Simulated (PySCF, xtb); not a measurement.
Al(H)(Cl)2(HOMe) (CH5AlCl2O), SMILES CO.[Cl][AlH][Cl] (of its parts, which are bonded in the computed structure), neutral, multiplicity 1.

GFN2-xTB in xtb 6.7.1 at its own geometry gives an orbital gap of 7.34 eV and a dipole moment of 5.96 D.

Geometry: B3LYP-D3(BJ)/def2-SVP. The structure was generated by enumeration; whether it is a known compound was not checked.

Question: What does PBE0/def2-TZVP in PySCF give? (The exact figures need the calculation; the answer reports its results.)

Answer: gap 8.26 eV (levels -8.42 and -0.16 eV), dipole 5.40 D.
